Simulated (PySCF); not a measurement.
The vertical singlet excitations below were computed for one of the candidates. Level of theory: TDDFT CAM-B3LYP/def2-SVPD, vertical, gas phase, core orbitals frozen in the response in PySCF 2.14.0, density-fitted response routines. Geometries: GFN2-xTB, one conformer each.

```json
{"state": "S1", "E (eV)": "4.10", "f": "0.0000"}
{"state": "S2", "E (eV)": "4.69", "f": "0.0045"}
{"state": "S3", "E (eV)": "4.75", "f": "0.105"}
{"state": "S4", "E (eV)": "5.08", "f": "0.047"}
{"state": "S5", "E (eV)": "5.23", "f": "0.0004"}
{"state": "S6", "E (eV)": "5.84", "f": "0.0000"}
{"state": "S7", "E (eV)": "6.36", "f": "0.0032"}
{"state": "S8", "E (eV)": "6.50", "f": "1.131"}
```

Orbital energies (eV): HOMO-3 -9.30, HOMO-2 -8.77, HOMO-1 -8.74, HOMO -8.68, LUMO -0.97, LUMO+1 0.20, LUMO+2 1.08.

**Question.** Which structure fits? All have the formula C8H6N2.
A. `c1cnc2ncccc2c1`
B. `C#Cc1cnncc1C=C`
C. `C([C@]12C[C@@]2(CC=C1)C#N)#N`

**Answer.** A. Its S1 lies at 4.10 eV; the nearest of the others has S1 at 3.40 eV. S1 is HOMO→LUMO (94%). Löwdin shares by element: HOMO nitrogen 58%, carbon 17% or more (atoms not listed hold the other 25%); LUMO carbon 27% or more, nitrogen 22% (atoms not listed hold the other 52%). At the same level the other candidates give, for their lowest levels:
- `N#C[C@@]12CC=C[C@]1(C#N)C2`: 6.40 eV (f 0.082); 6.89 eV (f 0.010); 7.15 eV (f 0.069); 7.32 eV (f 0.029); 7.46 eV (f 0.076); T1 4.20 eV; HOMO -9.32, LUMO 0.14 eV
- `C#Cc1cnncc1C=C`: 3.40 eV (f 0.003); 3.92 eV (f 0.000); 4.91 eV (f 0.334); 5.01 eV (f 0.005); 5.31 eV (f 0.001); T1 2.74 eV; HOMO -8.20, LUMO -1.28 eV
Triplets come from the Tamm–Dancoff approximation.

Timing: 3 timed runs behind this (TDDFT CAM-B3LYP/def2-SVPD; inputs of 16 atoms) took 54 to 70 s of wall time each, on one thread of Arm Neoverse V1 (where recorded). Some hosts were shared with other jobs, which can slow a run.
